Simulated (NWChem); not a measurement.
|  | SMILES | formula | geometry optimised at |
|---|---|---|---|
| A | I[Se]I | SeI2 | PBE0/def2-SVP |
| B | [Ca]([SH])[F] | CaHSF | PBE0/def2-SVP |
| C | [OH][In]([I])[I] | InHOI2 | PBE0/def2-SVP |
| D | [OH2]->[CuH] | CuH3O | PBE0/def2-SVP |

Problem. Rank by dipole moment, lowest first, as NWChem gives it at B3LYP/def2-SVP; def2 core potentials past Kr. Flexible species stand in one conformer each, which need not be the lowest.

Solution. A (0.05 D), C (1.13 D), B (4.10 D), D (6.00 D)
